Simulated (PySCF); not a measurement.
# Radial density of Db(70+) (dubnium, charge +70)

UHF, [Ar] 3d10 4s2 4p5, 2P determinant. Calculation: PySCF 2.14, in an even-tempered Gaussian basis (17 s from 12 bohr⁻², ratio 2.5; 14 p from 16 bohr⁻², ratio 2.5; 7 d from 29 bohr⁻², ratio 2.5; 4 f from 78 bohr⁻², ratio 2.7; 4 g from 120 bohr⁻², ratio 2.7); the spin-free X2C one-electron Hamiltonian (Gaussian nucleus).

| r (bohr) | 4πr²ρ (e/bohr) | 4πr²(ρα − ρβ) |
| --- | --- | --- |
| 0.0155 | 139.2 | 0.9717 |
| 0.0261 | 197.0 | 1.2716 |
| 0.0439 | 188.8 | 0.1212 |
| 0.0739 | 161.9 | 1.5105 |
| 0.124 | 159.2 | 0.6864 |
| 0.209 | 55.29 | 4.1711 |
| 0.352 | 14.91 | 2.3410 |
| 0.592 | 0.08422 | 0.0122 |

Densities and radii are taken from the X2C orbitals without a picture-change correction, which distorts them close to the nucleus.

Spin-orbit coupling, absent here, splits the open shell strongly.
